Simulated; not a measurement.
Question: Hs, configuration [Rn] 5f14 6d6 7s2. All-electron calculation, Dirac Kohn-Sham, PBE, spin-unpolarised, spherical densities, point nucleus; open shells fill j = l - 1/2 first. Program: a radial shooting solver on a logarithmic mesh with Libxc functionals. Some entries of the table are withheld. Estimate them.

orbital  occ.  eigenvalue (eV)  <1/r> (bohr^-1)
1s1/2       2        -174495.9            173.9
2s1/2       2        -34830.57            45.85
2p1/2       2        -33701.28            45.50
2p3/2       4        -24834.24            27.52
3s1/2       2        -9223.316            16.13
3p1/2       2        -8721.445              (1)
3p3/2       4        -6594.348              (2)
3d3/2       4        -5874.631            11.06
3d5/2       6        -5496.544            10.30
4s1/2       2        -2572.379            6.859
4p1/2       2        -2338.501              (3)
4p3/2       4        -1741.567              (4)
4d3/2       4        -1395.569            4.917
4d5/2       6        -1296.011            4.647
4f5/2       6        -840.8968            4.427
4f7/2       8        -812.0763            4.326
5s1/2       2        -636.7322            3.143
5p1/2       2        -536.4530            3.018
5p3/2       4        -371.0982            2.387
5d3/2       4        -230.1539            2.177
5d5/2       6        -206.4187            2.065
6s1/2       2              (5)            1.354
6p1/2       2         -70.7016            1.229
5f5/2       6         -44.0046            1.647
6p3/2       4         -40.2162           0.9537
5f7/2       8         -39.5242            1.602
7s1/2       2          -7.6145           0.4568
6d3/2       4          -5.9884              (6)
6d5/2       2          -4.1221              (7)

Answer: 
(1) 3p1/2 <1/r> (bohr^-1): 15.95
(2) 3p3/2 <1/r> (bohr^-1): 11.16
(3) 4p1/2 <1/r> (bohr^-1): 6.716
(4) 4p3/2 <1/r> (bohr^-1): 5.085
(5) 6s1/2 eigenvalue (eV): -103.9916
(6) 6d3/2 <1/r> (bohr^-1): 0.6513
(7) 6d5/2 <1/r> (bohr^-1): 0.5915

Cost: the calculation behind this took 0.21 s (wall time) on one thread (processor not recorded).
